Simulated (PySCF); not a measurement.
C8H6O2.
InChI=1S/C8H6O2/c1-2-8(10-4-1)7-3-5-9-6-7/h1-6H

Torsions of this conformer, `[cH:1]1[cH:2][o:3][c:4](-[c:5]2[cH:6][cH:7][o:8][cH:9]2)[cH:10]1`: O3–C4–C5–C6 180°.

The closed-shell ground state was solved at several levels (PySCF, density fitting, gas phase, non-relativistic). One conformer (not necessarily the lowest) at the PBE0-D3(BJ)/def2-SVP geometry, without solvent, vibrations or thermal averaging.

```csv
level,basis functions,HOMO (eV),LUMO (eV),gap (eV),dipole (D)
CAM-B3LYP/def2-SVPD,254,-7.20,0.47,7.67,1.10
PBE0/pcSseg-1,200,-6.00,-0.50,5.50,0.96
B3LYP/pcJ-1,330,-5.79,-0.68,5.11,1.02
```

(1) Estimate the row for KT3/pcSseg-1, a basis of 200 functions; the other rows only guide the guess.

(2) Over all these levels, which gives the widest orbital gap and which the narrowest?

(3) How far do the dipole and the HOMO energy spread over the levels?

Answers

(1) HOMO -5.01 eV, LUMO -1.30 eV, gap 3.71 eV, dipole 0.85 D.

(2) CAM-B3LYP/def2-SVPD (range-separated hybrid) has the widest, 7.67 eV, and KT3/pcSseg-1 (GGA) the narrowest, 3.71 eV. Functional and basis both differ between the two, so the spread mixes both effects.

(3) The dipole runs from 0.85 to 1.10 D (mean 0.98 D) and the HOMO from -7.20 to -5.01 eV.

Wall-clock times with 16 atoms in the input: PBE0/pcSseg-1 NMR shielding, 44 s; KT3/pcSseg-1 NMR shielding, 58 s; B3LYP/pcJ-1 indirect spin-spin coupling, 89 s; TDDFT CAM-B3LYP/def2-SVPD, 1.7 min. They ran on one thread (processor not recorded). This isn't a like-for-like benchmark.
